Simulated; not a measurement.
Consider the cleavage of the B–B bond: `CBBN` + `N=CO` → `NB/N=C/O` + `BC`.

Gas-phase electronic energies from the program, PBE0-D4/def2-TZVP geometries. CCSD(T)/CBS adds triple-zeta CCSD(T) − MP2 to the extrapolated MP2 energy (def2 sets, frozen cores). This one scheme is used for every species. One conformer a species, not always the lowest.

| level | ΔE (kcal/mol) |
| --- | --- |
| MP2/def2-SVP | -25.6 |
| HF/def2-TZVPP | -25.3 |

**Question.** What does CCSD(T)/CBS give? (Best estimate.)

**Answer.** Computed: -21.7 kcal/mol. The listed levels differ from it by -3.9, -3.6 kcal/mol.

Largest T1 diagnostic among the species: 0.015.

From BLYP to BHLYP (50 % exact exchange), in def2-TZVPP and without D4, ΔE moves by −2.1 kcal/mol. In def2-TZVPP, CCSD(T) changes the Hartree–Fock value by +3.3 kcal/mol (the triples alone add −0.1 kcal/mol) and MP2 changes it by +1.4 kcal/mol.

CCSD(T)/CBS has its own doubt, a few kJ/mol and more with outer-core shells, so smaller differences from it don't rank the levels.

Wall-clock times of runs on species here (6 to 11 atoms): PBE0-D4/def2-TZVPP single point (4 runs), 0.85 to 3.6 s each; PBE0-D4/def2-TZVP vibrational analysis (4 runs), 23 s to 2.7 min each. They ran on 2 threads of Arm Neoverse V1 or Arm Neoverse V2 (where recorded). Some hosts were shared, and the program was a development build.
